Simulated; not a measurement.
A made-up structure of CH3BF2, closed shell:

```
7
angstrom
F -1.2064 1.0370 -1.0573
B -0.0518 0.4595 -0.7700
C 0.0361 -0.3416 0.5736
F 1.2818 -0.9085 0.7803
H 0.8532 0.5796 -1.5432
H -0.7185 -1.1405 0.5920
H 0.3911 -0.4048 -1.3859
```

It is relaxed with PBE-D4/def2-SVP and then PBE0-D4/def2-TZVP. Atoms count as bonded within 1.22 times the sum of their covalent radii (H–H: 0.88 Å). The end point is not checked to be a true minimum.

Problem. Does its bonding change? (A judgement: the text doesn't fix the answer.)

Solution. The calculation gives: Yes. Formed: C3–H7; broken: B2–H7.

Where it ends: The first stage lowers the energy by 3.40 eV in 15 steps. It ends as CH₃BF₂ ([F][BH][CH2][F]):
```
7
angstrom
F -1.1508 0.9641 -1.3941
B 0.0175 0.6750 -0.8456
C 0.1307 -0.6823 -0.0713
F 1.3895 -0.8919 0.4647
H 0.9141 1.4574 -0.9696
H -0.6062 -0.7193 0.7432
H -0.1093 -1.5226 -0.7377
```

Labels in which every atom is bracketed show which atoms are joined, not bond orders.

For scale, one of the runs: PBE0-D4/def2-TZVP relaxation, 142 basis functions, launched by `dft run in.yaml --threads 2 --pin off --events-out ev --progress --plain --max-ram 4352MiB`. Hardware: 2 CPU threads of an Arm Neoverse V1, shared host. Wall time about 19 s.
